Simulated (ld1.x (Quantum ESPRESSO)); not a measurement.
**Pseudopotential generation for rubidium (Rb): ultrasoft, PBEsol, fully relativistic.**

ld1.x (Quantum ESPRESSO) 7.5 input, shortened:

```
&input
   title='Rb', zed=37., rel=2, dft='PBESOL', iswitch=3,
   config='[Kr] 4d0 5s0 5p0', rel_dist='average'
 /
 &inputp
   pseudotype=3, tm=.true., lloc=-2, rcloc=2.25,
   nlcc=.true., new_core_ps=.true.,
   which_augfun='PSQ', rmatch_augfun=1.75
 /
6
4S  1  0   2.00   0.00  2.15  2.60  0.0
5S  2  0   0.00   0.00  2.15  2.60  0.0
4P  2  1   6.00   0.00  2.35  2.80  0.0
5P  3  1   0.00   0.00  2.35  2.80  0.0
4D  3  2   0.00   0.00  4.00  4.65  0.0
4D  3  2   0.00   2.70  4.00  4.65  0.0
 &test
   configts(1)='4s2 4p6 4d0 5s0 5p0'
 /
```

Open shells are filled in proportion to 2j + 1 (rel_dist='average').

All-electron outer shells of the reference configuration (PBEsol, scalar-relativistic, ld1.x):

```
shell  level (eV)  outermost node (bohr)  outermost maximum (bohr)
   3d     -109.74                      –                      0.39
   4s      -37.62                   0.62                      1.25
   4p      -21.64                   0.64                      1.42
   5s       -5.91                   1.76                      3.77
   4d       -3.66                   0.70                      2.56
   5p       -3.51                   2.13                      4.84
```

(1) Does this generation succeed?

Answers

(1) No. ld1.x (Quantum ESPRESSO) 7.5 stopped with "chargeps: negative rho": the spherical valence density built from the smooth waves and the augmentation charge turned negative at some radius.

The run behind this lasted 0.21 s of wall time on one thread (processor not recorded).
